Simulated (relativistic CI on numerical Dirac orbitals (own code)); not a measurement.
## Mt L: sensitivity of the levels to the model

Base calculation: Dirac-Coulomb-Breit CI, separate exchange-only KLI orbitals for each configuration, QED by a radiative potential, unscaled Slater integrals.

CI space (outside the closed core [Kr]): 4d¹⁰4f¹⁴, 4d¹⁰4f¹³5s, 4d¹⁰4f¹²5s², 4d¹⁰4f¹³5p, 4d¹⁰4f¹²5s5p, 4d⁹4f¹⁴5s, 4d¹⁰4f¹³5d, 4d⁹4f¹³5s², 4d¹⁰4f¹²5p², 4d¹⁰4f¹²5s5d, 4d¹⁰4f¹³5f, 4d⁹4f¹³5s5p, 4d⁹4f¹⁴5p, 4d¹⁰4f¹²5p5d, 4d¹⁰4f¹³6s, 4d¹⁰4f¹³5g. Levels of other configurations are missing.

Variants: (1) P86 correlation estimate; (2) QED terms removed; (3) configuration mixing switched off. Shifts of the energy above 4d¹⁰4f¹⁴ ¹S0, in eV, for the lowest level and the first level of each name with at least 55 % of one term (blank where a level changes its place among those of its configuration and J or its character, or is not in the variant):

```csv
Level,Base,Δ(1),Δ(2),Δ(3)
4d¹⁰4f¹⁴ ¹S0,0.000,0.000,0.000,0.000
4d¹⁰4f¹³5s ³F°4,372.386,+1.539,-2.354,+0.139
4d¹⁰4f¹³5s ³F°2,404.750,+1.539,-2.459,+0.211
4d¹⁰4f¹³5p ³D3,479.559,+1.828,-0.683,+0.230
4d¹⁰4f¹³5p ³G3,512.123,+1.828,-0.787,-0.057
4d¹⁰4f¹³5p ³G5,715.716,+1.828,-0.642,-0.059
4d¹⁰4f¹³5p ³F4,720.047,+1.828,-0.642,-0.071
4d¹⁰4f¹³5p ³D1,745.780,+1.828,-0.751,+0.588
4d¹⁰4f¹²5s² ³H6,756.520,+2.892,-4.768,+1.567
4d¹⁰4f¹²5s² ³F4,758.682,+2.892,-4.767,+1.580
4d¹⁰4f¹²5s² ³P0,779.977,+2.893,-4.770,+1.742
4d¹⁰4f¹²5s² ³H5,787.975,+2.892,-4.873,+1.558
4d¹⁰4f¹²5s² ³F3,791.414,+2.892,-4.873,+1.596
4d¹⁰4f¹²5s² ³P2,798.482,+2.893,-4.873,+1.674
4d¹⁰4f¹²5s² ¹I6,799.714,+2.893,-4.871,+1.653
4d¹⁰4f¹²5s² ³P1,803.280,+2.893,-4.872,+1.728
4d¹⁰4f¹²5s² ³H4,821.777,+2.892,-4.979,+1.556
4d¹⁰4f¹²5s² ¹S0,845.635,+2.893,-4.974,+1.739
4d¹⁰4f¹³5d ³P°2,873.959,+2.086,-0.139,+1.499
4d⁹4f¹⁴5s ³D3,874.468,+1.649,-2.212,-0.689
4d¹⁰4f¹²5s5p ³P°0,875.861,+3.162,-3.083,+0.093
4d⁹4f¹⁴5s ¹D2,876.646,+1.649,-2.211,-0.721
```

At this charge energies of transitions that change n are usually good to better than 1 %, and those within a shell (Δn = 0) to a few per cent.

Ionisation energy from the two ground configurations alone: base 2734.08 eV; P86 correlation estimate 2736.5 eV.

LS names give the leading component of a level, which can be under half, so a name can repeat, a term be missing and a line seem to break the LS rules.

Time and hardware: 4 timed runs behind this took 0.96 to 1.3 s of wall time each, on one thread (processor not recorded).
